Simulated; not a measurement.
Consider the formal hydrolysis of the Si–N bond: `C[SiH](N)O` + H₂O → `C[SiH](O)O` + NH₃.

Gas-phase electronic energies from the program, PBE0-D4/def2-TZVP geometries. CCSD(T)/CBS is the MP2 limit (def2-TZVPP, def2-QZVPP) plus CCSD(T) − MP2 in def2-TZVPP, frozen cores. This one scheme is used for every species. Functionals use def2-TZVPP. B3LYP here is the variant with VWN-RPA as its local correlation; programs differ in this. Each species was taken in one conformer, which may not be the lowest.

Is it downhill or uphill in electronic energy at CCSD(T)/CBS, and by how much? (Estimate.)

Computed: Downhill: ΔE = -48.0 kJ/mol.

What do these levels give: B97M-V, ωB97X-V, B2PLYP, PBE, B3LYP, r2SCANh, MP2/def2-SVP, HF/def2-TZVPP, CCSD/def2-TZVPP, MP2/def2-QZVPP, SCS-MP2/def2-QZVPP, HF/CBS(def2)? (An estimate is asked.)

The calculation gave: B97M-V -55.0, ωB97X-V -51.0, B2PLYP -53.3, PBE -49.5, B3LYP -53.9, r2SCANh -52.2, MP2/def2-SVP -51.5, HF/def2-TZVPP -57.0, CCSD/def2-TZVPP -51.3, MP2/def2-QZVPP -48.4, SCS-MP2/def2-QZVPP -50.2, HF/CBS(def2) -56.7 kJ/mol.

Largest T1 diagnostic among the species: 0.011.

Leaving LDA and LC-ωPBE aside and taking each functional with its dispersion term where it has one, the values, not all of them listed here, spread over 9.3 kJ/mol, from B97M-V to revPBE-D4. At CCSD(T), def2-SVP lies −3.4 kJ/mol from the extrapolated value and def2-TZVPP −2.8 kJ/mol. In def2-TZVPP, CCSD(T) changes the Hartree–Fock value by +6.2 kJ/mol (the triples alone add +0.5 kJ/mol) and MP2 changes it by +6.9 kJ/mol.

Wall-clock times of runs on species here (3 to 11 atoms): LC-wPBE/def2-TZVPP single point, 0.75 s; CCSD(T)/def2-SVP single point (4 runs), 0.15 to 4.6 s each; CCSD(T)/def2-QZVPP single point (2 runs), 1.4 to 10 s each; PBE0-D4/def2-TZVP vibrational analysis (4 runs), 0.8 s to 2.5 min each. They ran on 2 threads of AMD EPYC 7R13 (where recorded). Some hosts were shared, and the program was a development build.
